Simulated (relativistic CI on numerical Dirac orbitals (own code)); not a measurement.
**Es2+ (5f11) in a crystal field**

Calculated by Dirac-Coulomb-Breit CI, separate exchange-only KLI orbitals for each configuration, QED by a radiative potential, valence Slater integrals scaled by 0.7, one configuration in a parametric crystal field (own radial code).

Field parameters in Wybourne normalisation. The field is a parameter set, without covalency.

S and J are read from ⟨S²⟩ = S(S + 1) and ⟨J²⟩ = J(J + 1) of each level; they are not fictitious spins.

D3d, B20 = 3440, B40 = -1530, B43 = -1160, B60 = -640, B63 = -610, B66 = -420 cm⁻¹, the lowest 10 levels:

| E (cm⁻¹) | Degeneracy | Irrep | S | J |
| --- | --- | --- | --- | --- |
| 0.0 | 2 | Γ4 | 1.41 | 7.49 |
| 14.1 | 2 | Γ5+Γ6 | 1.41 | 7.49 |
| 48.2 | 2 | Γ4 | 1.41 | 7.49 |
| 246 | 2 | Γ4 | 1.41 | 7.49 |
| 419 | 2 | Γ5+Γ6 | 1.41 | 7.50 |
| 784 | 2 | Γ4 | 1.41 | 7.50 |
| 877 | 2 | Γ5+Γ6 | 1.42 | 7.49 |
| 1002 | 2 | Γ4 | 1.41 | 7.50 |
| 6796 | 2 | Γ5+Γ6 | 1.01 | 4.57 |
| 7141 | 2 | Γ4 | 1.01 | 4.64 |

Principal g values of the ground doublet: 1.09, 9.20, 9.20.

D3d, B20 = -2120, B40 = -590, B43 = -180, B60 = 660, B63 = -990, B66 = 200 cm⁻¹, the lowest 10 levels:

```json
{"E (cm⁻¹)": "0.0", "Degeneracy": "2", "Irrep": "Γ5+Γ6", "S": "1.41", "J": "7.50"}
{"E (cm⁻¹)": "67.4", "Degeneracy": "2", "Irrep": "Γ4", "S": "1.41", "J": "7.50"}
{"E (cm⁻¹)": "317", "Degeneracy": "2", "Irrep": "Γ4", "S": "1.41", "J": "7.50"}
{"E (cm⁻¹)": "396", "Degeneracy": "2", "Irrep": "Γ4", "S": "1.41", "J": "7.50"}
{"E (cm⁻¹)": "471", "Degeneracy": "2", "Irrep": "Γ5+Γ6", "S": "1.41", "J": "7.50"}
{"E (cm⁻¹)": "626", "Degeneracy": "2", "Irrep": "Γ4", "S": "1.41", "J": "7.50"}
{"E (cm⁻¹)": "654", "Degeneracy": "2", "Irrep": "Γ5+Γ6", "S": "1.41", "J": "7.50"}
{"E (cm⁻¹)": "701", "Degeneracy": "2", "Irrep": "Γ4", "S": "1.41", "J": "7.50"}
{"E (cm⁻¹)": "7159", "Degeneracy": "2", "Irrep": "Γ4", "S": "0.99", "J": "4.50"}
{"E (cm⁻¹)": "7251", "Degeneracy": "2", "Irrep": "Γ5+Γ6", "S": "1.00", "J": "4.52"}
```

Principal g values of the ground doublet: 0.00, 0.00, 16.68.

D3h, B20 = -490, B40 = 60, B60 = -420, B66 = 760 cm⁻¹, the lowest 16 levels:

```csv
E (cm⁻¹),Degeneracy,S,J
0.0,2,1.41,7.50
20.9,2,1.41,7.50
58.4,2,1.41,7.50
86.4,2,1.41,7.50
182,2,1.41,7.50
294,2,1.41,7.50
317,2,1.41,7.50
350,2,1.41,7.50
7097,2,0.99,4.50
7109,2,0.99,4.50
7159,2,1.00,4.50
7253,2,0.99,4.51
7272,2,1.00,4.51
8842,2,1.01,5.50
8848,2,1.01,5.50
8851,2,1.01,5.50
```

Principal g values of the ground doublet: 2.26, 8.70, 8.70.

The next free-ion level lies 7022 cm⁻¹ above the lowest; the field splits the ground level into components whose J stays near 15/2 as long as their spread is small against that gap.

Levels of this model without a field, named by their leading LS term (the scale mimics covalency, so terms lie below those of the real free ion): 4I°_15/2 0, 2G°_9/2 7022, 2H°_11/2 8692, 4I°_13/2 10836, 2P°_3/2 11135, 4F°_9/2 16735, 2D°_5/2 17240, 4G°_11/2 18615 cm⁻¹.
